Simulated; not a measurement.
Species: Rh2+. Configuration: [Kr] 4d7 (the NIST ground configuration).

Method: Dirac Kohn-Sham, PW91, spin-unpolarised, spherical densities, finite nucleus; open shells fill j = l - 1/2 first; Fermi nuclear charge, rms radius 4.4945 fm; computed with a radial shooting solver on a logarithmic mesh with Libxc functionals.

Energy parts (eV):
total: -130199.539
kinetic: 135734.640
electron-nucleus: -314295.354
Hartree: 52143.505
exchange-correlation: -3782.329

Orbitals (lengths in bohr, moments of r in powers of bohr; <r^-3> diverges for s and p1/2; r(max) is where P^2 peaks; r(90%) holds 90 % of the orbital's charge):
orbital  occ.  eigenvalue (eV)  r(90%)   r(max)  <r^-3>  small-component weight
1s1/2       2        -23049.61  0.0585  0.02117       -                2.71e-02
2s1/2       2        -3358.993   0.219   0.1199       -                5.62e-03
2p1/2       2        -3111.937   0.197  0.09292       -                5.64e-03
2p3/2       4        -2967.253   0.204  0.09700    3022                5.43e-03
3s1/2       2        -617.5336   0.576   0.3516       -                1.55e-03
3p1/2       2        -520.8036   0.578   0.3382       -                1.50e-03
3p3/2       4        -495.9121   0.594   0.3479   527.9                1.44e-03
3d3/2       4        -324.5392   0.585   0.2897   79.65                1.33e-03
3d5/2       6        -319.6301   0.590   0.2925   75.38                1.31e-03
4s1/2       2        -103.4046    1.42   0.8810       -                3.80e-04
4p1/2       2         -73.9346    1.56   0.9264       -                3.27e-04
4p3/2       4         -69.9857    1.60   0.9511   83.77                3.12e-04
4d3/2       4         -26.0277    2.26    1.123   7.448                1.85e-04
4d5/2       3         -25.5818    2.29    1.134   6.978                1.82e-04
5s1/2       0         -19.7577    3.90    2.348       -                5.78e-05
5p1/2       0         -14.1693    4.61    2.787       -                4.10e-05
5p3/2       0         -13.7922    4.71    2.867   8.060                3.94e-05

The highest occupied level is 4d5/2 at -25.582 eV. For comparison, the ionisation energy in NIST's Atomic Spectra Database is 31.060 eV (semi-empirical). In exact Kohn-Sham theory the highest level is minus the ionisation energy, but local and semilocal functionals leave it too shallow, through self-interaction and a potential that decays too fast; potentials with the right tail come closer. Summed over all electrons, <r^2> = 30.77 bohr^2, which gives a Langevin (diamagnetic) susceptibility term of -24.4 x 10^-6 cm^3/mol. The density falls to 0.001 e/bohr^3 at r = 3.43 bohr.

Beside tabulated values, note that spin-unpolarised runs miss the spin-polarisation part of the exchange energy of open shells.

The calculation behind this needed 0.13 s (wall time) on one thread (processor not recorded).
